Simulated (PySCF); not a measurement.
Static polarisabilities and like-pair C6 coefficients by linear response at CAM-B3LYP/def2-SVPD (PySCF, frozen core in the response, non-relativistic, gas phase), PBE0-D3(BJ)/def2-SVP geometries, one conformer each; atomic units unless stated. Spin–orbit coupling is left out although an atom past zinc is present.

```
label                     species      α     C6
    P           `C=C(C[SiH3])CCl`   92.0   3190
    Q        `F[Se](F)(F)(F)(F)F`   35.4  750.6
    R  `[SiH3][C@H]1C[C@H](Cl)C1`   87.6   3041
    S             `Cl[SiH]1CCCC1`   83.7   2859
    T  `CC(=O)OC[S@@+](C)[AlH3-]`  109.0   4524
    U       `Cl[C@@H]1CC[SiH2]C1`   84.8   2912
```

Q: Estimate the unlike-pair coefficients by the rule C6(AB) = 2·C6(AA)·C6(BB) / [C6(AA)·αB/αA + C6(BB)·αA/αB], and compare with the geometric mean, for PT, PU, QR, QU, RS, RU, SU and TU.

A: 
| pair | combination rule | geometric mean | ratio |
| --- | --- | --- | --- |
| PT | 3799 | 3799 | 1.000 |
| PU | 3046 | 3048 | 0.999 |
| QR | 1480 | 1511 | 0.979 |
| QU | 1451 | 1479 | 0.981 |
| RS | 2948 | 2949 | 1.000 |
| RU | 2976 | 2976 | 1.000 |
| SU | 2885 | 2885 | 1.000 |
| TU | 3628 | 3630 | 1.000 |

The rule is exact for one-pole polarisabilities and never exceeds the geometric mean; the two meet where both partners have the same effective excitation energy. These unlike-pair values are estimates, not computed integrals.

Timing: 6 timed runs behind this (TDDFT CAM-B3LYP/def2-SVPD; inputs of 7 to 19 atoms) took 36 s to 11 min of wall time each (median 73 s), on one thread of Arm Neoverse V1 (where recorded). Some hosts were shared, so the times are rough.
